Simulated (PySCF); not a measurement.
Gas-phase reaction: 2 MgF + 4 H = 2 MgH₂ + F₂

Method: PySCF energies plus ideal-gas RRHO corrections (1 bar). † marks an energy on the PBE0/def2-TZVP geometry and frequencies. CCSD(T) freezes the core. Open shells (unrestricted): MgF (multiplicity 2), H (multiplicity 2); the rest are closed-shell singlets. For Mg the outer core is correlated in a valence basis, which is rough. MgH₂: computed as isolated molecules; such fragments, hydroxides, amides, oligomers or adducts are transient or little studied in the gas. CCSD(T) isn't extrapolated to the basis-set limit; its ΔH°(298 K) is -91.8 kJ in def2-SVP and -136.0 kJ in def2-TZVPP. The harmonic model lacks anharmonicity and excited electronic states, which grow with temperature; levels with a mode under 35 cm⁻¹ are left out.

```tsv
level	ΔE electronic, kJ	ΔH°(298 K), kJ	ΔS°(298 K), J/K	ΔG°(1200 K), kJ
CCSD(T)/def2-SVP†	-126	-92	-311	301
PBE/def2-TZVP†	-155	-121	-311	271
PBE0/def2-QZVP†	-117	-83	-311	309
ωB97M-V/def2-TZVP†	-198	-164	-311	229
ωB97X-V/def2-TZVP†	-186	-152	-311	241
```
ΔH° is lowest at ωB97M-V/def2-TZVP† and highest at PBE0/def2-QZVP†. No reference value is set beside these.
